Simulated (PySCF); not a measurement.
Fine-structure interval of Ds¹⁰⁵⁺ by level of theory

Ds¹⁰⁵⁺ [He] 2s2 2p1 [2p1/2^1, M_J = 1/2] → Ds¹⁰⁵⁺ [He] 2s2 2p1 [2p3/2^1, M_J = 3/2], as a difference of total energies. Computed with PySCF 2.14 in an uncontracted even-tempered set (15 s from 130 bohr⁻², ratio 2.4; 14 p from 170 bohr⁻², ratio 2.4; 5 d from 520 bohr⁻², ratio 2.6; 4 f from 780 bohr⁻², ratio 2.6), with the two-component X2C-1e Hamiltonian. Correlated levels: nothing frozen; the 22 highest virtual spinors dropped. "Screened" scales the spin-orbit matrix elements by Boettger's factors to mimic the two-electron term; Breit and QED terms are absent.

| method | fine-structure interval (cm⁻¹) |
| --- | --- |
| GHF (screened spin-orbit) | 83640000 |
| GMP2 (screened spin-orbit) | 83606000 |
| GHF (bare spin-orbit) | 85854000 |
